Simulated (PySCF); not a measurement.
Someone meant to run CASSCF(6,8)/STO-3G (PySCF) on CH3FSn, singlet, geometry from GFN2-xTB (such geometries of metal compounds can be far from the true shape) (all electrons, no relativity).

Here is a job for PySCF.
```python
from pyscf import gto, scf, mcscf
import numpy

mol = gto.Mole()
mol.atom = '''
    Sn    0.00308051   -0.06999553    0.39894181
    F    -0.51616396   -1.35906979   -1.12469428
    C     0.47150586    1.65299782   -1.00287197
    H     0.52911049    2.63157791   -0.51923793
    H    -0.29360930    1.70487742   -1.78182082
    H     1.42691372    1.47696210   -1.50655149
'''
mol.basis = 'sto-3g'
mol.verbose = 4
mol.build()

mf = scf.RHF(mol)
mf.kernel()
mc = mcscf.CASSCF(mf, 6, 8)
mc.fix_spin_(ss=0.0)
mc.kernel()
occ = numpy.linalg.eigvalsh(mc.fcisolver.make_rdm1(mc.ci, mc.ncas, mc.nelecas))[::-1]
ss = mc.fcisolver.spin_square(mc.ci, mc.ncas, mc.nelecas)[0]
print('natural occupations', occ.round(4), ' <S^2>', round(ss, 4))
```

The log (banner, timings and long lists left out):

```
PySCF version 2.14.0

[INPUT] verbose = 4
[INPUT] num. atoms = 6
[INPUT] num. electrons = 68
[INPUT] charge = 0
[INPUT] spin (= nelec alpha-beta = 2S) = 0
[INPUT] symmetry False subgroup None
[INPUT] Mole.unit = angstrom
[INPUT] Symbol           X                Y                Z      unit          X                Y                Z       unit  Magmom
[...]
nuclear repulsion = 235.861572621925
number of shells = 20
number of NR pGTOs = 120
number of NR cGTOs = 40
basis = sto-3g
ecp = {}

******** <class 'pyscf.scf.hf.RHF'> ********
method = RHF
initial guess = minao
damping factor = 0
level_shift factor = 0
DIIS = <class 'pyscf.scf.diis.CDIIS'>
diis_start_cycle = 1
diis_space = 8
diis_damp = 0
SCF conv_tol = 1e-09
SCF conv_tol_grad = None
SCF max_cycles = 50
direct_scf = True
direct_scf_tol = 1e-13
Set gradient conv threshold to 3.16228e-05
Initial guess from minao.
init E= -6083.04020767075
[...]
cycle= 1 E= -6100.33979820895  delta_E= -17.3  |g|= 0.403  |ddm|= 2.78
[...]
cycle= 2 E= -6100.42996406803  delta_E= -0.0902  |g|= 0.155  |ddm|= 1.05
[...]
cycle= 3 E= -6100.44192126276  delta_E= -0.012  |g|= 0.0415  |ddm|= 0.319
[...]
cycle= 4 E= -6100.44340568151  delta_E= -0.00148  |g|= 0.0128  |ddm|= 0.111
[...]
cycle= 5 E= -6100.44368059068  delta_E= -0.000275  |g|= 0.00387  |ddm|= 0.0597
[...]
cycle= 6 E= -6100.44370768933  delta_E= -2.71e-05  |g|= 0.000731  |ddm|= 0.021
[...]
cycle= 7 E= -6100.4437083493  delta_E= -6.6e-07  |g|= 0.000162  |ddm|= 0.00321
[...]
cycle= 8 E= -6100.44370837042  delta_E= -2.11e-08  |g|= 2.7e-05  |ddm|= 0.000469
[...]
cycle= 9 E= -6100.44370837116  delta_E= -7.39e-10  |g|= 7.61e-06  |ddm|= 8.53e-05
[...]
Extra cycle  E= -6100.44370837123  delta_E= -6.82e-11  |g|= 4.21e-06  |ddm|= 1.87e-05
converged SCF energy = -6100.44370837123

******** <class 'pyscf.mcscf.mc1step.CASSCF'> ********
CAS (4e+4e, 6o), ncore = 30, nvir = 4
max_cycle_macro = 50
max_cycle_micro = 4
conv_tol = 1e-07
conv_tol_grad = None
orbital rotation max_stepsize = 0.02
orbital rotation threshold for CI restart = 0.01
augmented hessian ah_max_cycle = 30
augmented hessian ah_conv_tol = 1e-12
augmented hessian ah_linear dependence = 1e-14
augmented hessian ah_level shift = 1e-08
augmented hessian ah_start_tol = 2.5
augmented hessian ah_start_cycle = 3
augmented hessian ah_grad_trust_region = 3
kf_trust_region = 3
kf_interval = 4
ci_response_space = 4
ci_grad_trust_region = 3
with_dep4 0
natorb = False
canonicalization = True
sorting_mo_energy = False
[...]
CASCI E = -6100.47376344110  S^2 = 0.0000000
[...]
macro iter  11 (  7 JK    2 micro), CASSCF E = -6100.50071440237  dE = -2.96602057e-05  S^2 = 0.0000000
               |grad[o]|=0.000863  |grad[c]|=0.00745  |ddm|=0.000752  |maxRot[o]|=0.0699
macro iter  12 ( 17 JK    4 micro), CASSCF E = -6100.50078534117  dE = -7.09388005e-05  S^2 = 0.0000000
               |grad[o]|=0.000803  |grad[c]|=0.061  |ddm|=0.0042  |maxRot[o]|=0.205
macro iter  13 (  7 JK    2 micro), CASSCF E = -6100.50082105079  dE = -3.57096169e-05  S^2 = 0.0000000
               |grad[o]|=0.00103  |grad[c]|=0.00682  |ddm|=0.00103  |maxRot[o]|=0.0699
macro iter  14 (  7 JK    2 micro), CASSCF E = -6100.50084577545  dE = -2.47246580e-05  S^2 = 0.0000000
               |grad[o]|=0.000688  |grad[c]|=0.00611  |ddm|=0.000222  |maxRot[o]|=0.0699
macro iter  15 (  7 JK    2 micro), CASSCF E = -6100.50086849080  dE = -2.27153496e-05  S^2 = 0.0000000
               |grad[o]|=0.00062  |grad[c]|=0.0057  |ddm|=0.000163  |maxRot[o]|=0.0699
macro iter  16 (  7 JK    2 micro), CASSCF E = -6100.50088826517  dE = -1.97743730e-05  S^2 = 0.0000000
               |grad[o]|=0.000488  |grad[c]|=0.00526  |ddm|=0.000144  |maxRot[o]|=0.0699
macro iter  17 (  7 JK    2 micro), CASSCF E = -6100.50090408181  dE = -1.58166395e-05  S^2 = 0.0000000
               |grad[o]|=0.000395  |grad[c]|=0.00481  |ddm|=0.000129  |maxRot[o]|=0.0699
macro iter  18 (  7 JK    2 micro), CASSCF E = -6100.50091524197  dE = -1.11601612e-05  S^2 = 0.0000000
               |grad[o]|=0.00028  |grad[c]|=0.00448  |ddm|=0.000111  |maxRot[o]|=0.0699
macro iter  19 (  7 JK    2 micro), CASSCF E = -6100.50092105402  dE = -5.81205131e-06  S^2 = 0.0000000
               |grad[o]|=0.000162  |grad[c]|=0.00431  |ddm|=0.000112  |maxRot[o]|=0.0699
macro iter  20 (  3 JK    1 micro), CASSCF E = -6100.50092166202  dE = -6.07993570e-07  S^2 = 0.0000000
               |grad[o]|=5.42e-05  |grad[c]|=0.000384  |ddm|=2.88e-05  |maxRot[o]|= 0.02
macro iter  21 (  1 JK    1 micro), CASSCF E = -6100.50092166261  dE = -5.94809535e-10  S^2 = 0.0000000
               |grad[o]|=2.64e-05  |grad[c]|=3.31e-05  |ddm|=9.08e-06  |maxRot[o]|=    0
1-step CASSCF converged in  21 macro (236 JK  55 micro) steps
CASSCF canonicalization
Density matrix diagonal elements [1.99379171 1.9393324  1.94512012 1.93829018 0.10141927 0.08204633]
CASSCF energy = -6100.50092166261
CASCI E = -6100.50092166261  E(CI) = -18.8392875921090  S^2 = 0.0000000
natural occupations [1.9997 1.9621 1.957  1.9174 0.0838 0.0801]  <S^2> 0.0
```

Problem. Find the mistake and give the fix.

Solution. The numbers of orbitals and electrons are swapped; PySCF takes orbitals first. The run ends without an error, but with the wrong result: -6100.50092 Eh against -6100.50568 Eh for the correct input (2.99 kcal/mol). Mend: CASSCF(mf, 8, 6).
```diff
 mf.kernel()
-mc = mcscf.CASSCF(mf, 6, 8)
+mc = mcscf.CASSCF(mf, 8, 6)
 mc.fix_spin_(ss=0.0)
```
